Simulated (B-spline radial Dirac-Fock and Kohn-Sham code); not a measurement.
**Form factor and incoherent scattering function of Po⁸⁰⁺**

System: Po⁸⁰⁺ in the configuration [He] 2s2.

Method: configuration-average Dirac-Fock orbitals. Computed with a radial B-spline solver. f₀ is the Fourier transform of the spherical electron density, S the Waller-Hartree incoherent function, and s = sin θ/λ.

| s (Å⁻¹) | f₀ | S |
| --- | --- | --- |
| 0 | 4.000 | 0.000 |
| 0.06 | 4.000 | 0.001 |
| 0.08 | 4.000 | 0.001 |
| 0.1 | 3.999 | 0.001 |
| 0.13 | 3.999 | 0.002 |
| 0.16 | 3.998 | 0.004 |
| 0.2 | 3.997 | 0.006 |
| 0.25 | 3.995 | 0.009 |
| 0.31 | 3.993 | 0.014 |
| 0.39 | 3.989 | 0.022 |
| 0.49 | 3.983 | 0.035 |
| 0.62 | 3.972 | 0.055 |
| 0.77 | 3.957 | 0.085 |
| 0.97 | 3.932 | 0.133 |
| 1.21 | 3.896 | 0.204 |
| 1.52 | 3.837 | 0.313 |
| 1.91 | 3.749 | 0.474 |
| 2.39 | 3.620 | 0.697 |
| 3 | 3.431 | 0.997 |
| 3.76 | 3.172 | 1.359 |
| 4.72 | 2.838 | 1.748 |
| 5.91 | 2.456 | 2.095 |
| 7.42 | 2.066 | 2.364 |

f₀ starts at the number of electrons, 4. The sum of ⟨r²⟩ over the electrons is 0.009915 bohr².
